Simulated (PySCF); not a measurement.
C3H12OSi2

The system: C3H12OSi2, a small molecule; neutral, singlet. The structure, one conformer, was relaxed in the gas phase by PBE0-D3(BJ)/def2-SVP. No frequency run checks that it is a minimum.

SMILES: C[Si](C)(O)C[SiH3]

```xyz
18

Si   -0.701    0.055    0.136
C    -0.482    1.576   -0.940
C    -2.242   -0.884   -0.337
C     0.824   -1.045   -0.009
Si    2.436   -0.235    0.506
O    -0.925    0.482    1.742
H    -1.376    2.217   -0.891
H    -0.324    1.294   -1.994
H     0.384    2.182   -0.628
H    -2.371   -1.768    0.307
H    -3.134   -0.249   -0.223
H    -2.197   -1.225   -1.384
H     0.926   -1.401   -1.050
H     0.661   -1.937    0.621
H     2.265    0.462    1.824
H     2.856    0.799   -0.491
H     3.550   -1.220    0.656
H    -0.180    0.906    2.178
```
Atoms count from 1 in this order.

Shieldings: GIAO PBE0/pcSseg-1. Shifts are against computed references at the same level: C TMS (σ 184.4 ppm), H TMS (σ 31.27 ppm), Si TMS (σ 352.0 ppm). Core levels by delta-SCF with SCAN, pcX-2 on the ionised atom and pcseg-1 elsewhere, spin-free X2C (2p3/2 is the spin-free 2p value less a third of a first-order spin-orbit splitting); from the vacuum level, for chosen atoms.

Question: Give the shieldings and core levels atom by atom.

Answer: 
| atoms | bonded to | σ (ppm) | δ (ppm) | core level (eV) |
| --- | --- | --- | --- | --- |
| Si1 | 3 C + 1 O | 333.1 | 18.9 | 2p3/2 106.58 |
| C2 | 1 Si + 3 H | 183.3 | 1.1 | 1s 290.00 |
| C3 | 1 Si + 3 H | 183.3 | 1.2 | 1s 289.97 |
| C4 | 2 Si + 2 H | 190.1 | -5.7 | 1s 289.70 |
| Si5 | 1 C + 3 H | 424.2 | -72.2 | - |
| O6 | 1 Si + 1 H | 291.3 | - | 1s 538.01 |
| H7 H8 H9 | 1 C | 31.20 | 0.07 | - |
| H10 H11 H12 | 1 C | 31.09 | 0.18 | - |
| H13 | 1 C | 31.71 | -0.44 | - |
| H14 | 1 C | 31.42 | -0.15 | - |
| H15 H16 H17 | 1 Si | 27.38 | 3.89 | - |
| H18 | 1 O | 30.21 | 1.05 | - |

Values are those of this one static structure, with the three H of a rotating XH3 group averaged; atoms that internal rotation interchanges would show their mean in an NMR spectrum.

Question: Which of C2, C3, C4 holds its core electrons tightest, and by how much against the loosest?

Answer: C2 (bonded to 1 Si + 3 H), by 0.30 eV over C4 (bonded to 2 Si + 2 H).

Question: By CAM-B3LYP/def2-SVPD (TDDFT singlets, Tamm-Dancoff triplets, ionisation by delta-SCF), where does absorption start, and what does vertical ionisation take?

Answer: The lowest singlet lies at 7.34 eV (f 0.029), the strongest of the first 6 at 8.36 eV (f 0.110), the lowest triplet at 7.09 eV; vertical ionisation takes 10.15 eV.

Cost: 3 timed runs behind this (inputs of 18 atoms) took 35 s to 3.3 min of wall time each, on one thread of Arm Neoverse V1. For example: PBE0/pcSseg-1 NMR shielding, 35 s; TDDFT CAM-B3LYP/def2-SVPD, 3.3 min. This isn't a like-for-like benchmark. The hosts were shared with other jobs, which can slow a run.
